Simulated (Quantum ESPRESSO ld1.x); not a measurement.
Fr86+, 1 electrons, occupied as 1s1.

Calculated with ld1.x of Quantum ESPRESSO 7.5: non-relativistic Kohn-Sham, LDA (Slater exchange, VWN5 correlation), spin-unpolarised, spherical densities, point nucleus; relativity is left out, which matters for an element this heavy; without spin polarisation the odd electron is poorly described.

Energy parts (eV):
| part | energy |
|---|---|
| total | -102749.81 |
| kinetic | 102746.31 |
| electron-nucleus | -205727.63 |
| Hartree | 738.81 |
| exchange-correlation | -507.30 |

Orbitals (lengths in bohr, moments of r in powers of bohr; <r^-3> diverges for s and p1/2):
| orbital | occ. | eigenvalue (eV) | <r^-3> | <r> |
|---|---|---|---|---|
| 1s | 1 | -102178.931 | - | 0.01727 |

The highest occupied level is 1s at -102179 eV. Virial ratio -V/T = 2.00003. For comparison, the ionisation energy in NIST's Atomic Spectra Database is 115858 eV (theoretical). In exact Kohn-Sham theory the highest level is minus the ionisation energy, but local and semilocal functionals leave it too shallow, through self-interaction and a potential that decays too fast; potentials with the right tail come closer. The density falls to 0.001 e/bohr^3 at r = 0.11 bohr. Summed over all electrons, <r^2> = 0.0003976 bohr^2, which gives a Langevin (diamagnetic) susceptibility term of -0.000315 x 10^-6 cm^3/mol.

Timing: the calculation behind this took 0.92 s (wall time) on one thread (processor not recorded).
